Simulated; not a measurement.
The bohrium ion Bh13+, 94 electrons, occupied as [Rn] 5f8. Calculated with a radial shooting solver on a logarithmic mesh with Libxc functionals: Dirac Kohn-Sham, relativistic LDA (MacDonald-Vosko exchange, VWN5 correlation), spin-unpolarised, spherical densities, finite nucleus; open shells fill j = l - 1/2 first; Fermi nuclear charge, rms radius 5.97 fm (estimated from 0.836 A^(1/3) + 0.57 fm).

Normalised radial functions P(r) = r R(r) (large component), r in bohr:

r,6p1/2,5f5/2,5f7/2
0.0008291,0.0307,0.0000,0.0000
0.001267,0.0428,0.0000,0.0000
0.001936,0.0602,0.0000,0.0000
0.002982,0.0862,0.0000,0.0000
0.004557,0.1231,0.0000,0.0000
0.006963,0.1733,0.0002,0.0001
0.01064,0.2313,0.0007,0.0005
0.01639,0.2707,0.0030,0.0023
0.02504,0.2264,0.0118,0.0098
0.03827,0.0243,0.0431,0.0378
0.05848,-0.2801,0.1373,0.1254
0.09007,-0.3148,0.3592,0.3386
0.1376,0.2120,0.6642,0.6444
0.2103,0.4617,0.6994,0.7052
0.3214,-0.3883,0.0013,0.0438
0.495,-0.5142,-1.0514,-1.0115
0.7564,0.8508,-1.2472,-1.2510
1.156,1.0959,-0.6110,-0.6340
1.766,0.3091,-0.1138,-0.1228
2.721,0.0158,-0.0047,-0.0054

6p1/2: eigenvalue -281.47 eV, 4 radial nodes at r = 0.0396, 0.120, 0.274, 0.589 bohr, <r> = 1.02 bohr, 90 % of the charge inside 1.43 bohr. 5f5/2: eigenvalue -275.55 eV, 1 radial node at r = 0.322 bohr, <r> = 0.735 bohr, 90 % of the charge inside 1.09 bohr. 5f7/2: eigenvalue -270.43 eV, 1 radial node at r = 0.327 bohr, <r> = 0.747 bohr, 90 % of the charge inside 1.11 bohr.

The run behind this took 0.18 s on one thread (processor not recorded).
